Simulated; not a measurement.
Reaction (cleavage of the B–Si bond): `B[SiH](B)CF` + `C=CCN` → `BNCC=C` + `B[SiH2]CF`

Program: an electronic-structure code. Geometries: PBE0-D4/def2-TZVP. ΔE: electronic, gas phase. CCSD(T)/CBS is the MP2 limit (def2-TZVPP, def2-QZVPP) plus CCSD(T) − MP2 in def2-TZVPP, frozen cores. DFT in def2-TZVPP. B3LYP here is the variant with VWN-RPA as its local correlation; programs differ in this. Each species was taken in one conformer, which may not be the lowest.

CCSD(T)/CBS gives -178.9 kJ/mol.

Question: Another level gave -187.2 kJ/mol. Which?
A. PBE-D4/def2-TZVPP
B. B3LYP-D4/def2-TZVPP
C. ωB97X-V/def2-TZVPP
D. MP2/def2-TZVPP

Answer: D. MP2/def2-TZVPP -187.2, PBE-D4 -174.0, ωB97X-V -178.7, B3LYP-D4 -182.8 kJ/mol.

Largest T1 diagnostic among the species: 0.014.

CCSD(T)/CBS has its own doubt, a few kJ/mol and more with outer-core shells, so smaller differences from it don't rank the levels.

Wall-clock times of runs on species here: CCSD(T)/def2-TZVPP single point (4 runs), 61 s to 2.8 min each. They ran on 2 to 4 threads of Arm Neoverse V1 or Arm Neoverse V2 (where recorded). Some shared hosts; development build.
